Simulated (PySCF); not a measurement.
## Basis and Hamiltonian dependence of the excitation energy of At⁺

At⁺ [Xe] 4f14 5d10 6s2 6p4 (3P) → At⁺ [Xe] 4f14 5d10 6s1 6p5 (3P). All values are computed (PySCF 2.14, energy differences of UHF-based or UKS calculations, no spin-orbit coupling). Values in eV.

```csv
basis,Hamiltonian,functions,UHF,PBE,PBE0,MP2 (valence),CCSD(T) (valence),CCSD(T) (valence and next inner shell)
"aug-cc-pVTZ-PP with one added diffuse shell each of d, f type with ECP60MDF",ECP,67,14.265,13.360,13.631,13.353,10.430,n/a
x2c-TZVPPall,spin-free X2C,83,14.246,13.317,13.585,13.369,11.559,11.908
ANO-RCC-VTZP,spin-free X2C,93,14.257,13.316,13.586,13.355,11.783,12.199
cc-pVQZ-DK3,spin-free X2C,93,14.237,13.304,13.572,13.327,n/a,n/a
aug-cc-pwCVTZ-PP with ECP60MDF,ECP,96,14.270,13.368,13.640,13.386,10.478,n/a
"x2c-TZVPPall with one added diffuse shell each of s, p, d, f type",spin-free X2C,99,14.246,13.316,13.584,13.366,10.574,11.044
aug-cc-pwCVTZ-DK3,spin-free X2C,125,14.242,13.317,13.585,13.377,10.517,n/a
x2c-QZVPPall,spin-free X2C,142,14.245,13.328,13.594,13.351,n/a,n/a
```

Frozen in the all-electron rows: valence and next inner shell: [Kr] 4d10 4f14; valence: [Xe] 4f14 5d10; with a core potential, the same shells as far as they lie outside it.

Spin-orbit coupling is strong in these open shells (close to jj coupling), so the scalar numbers refer to model states.
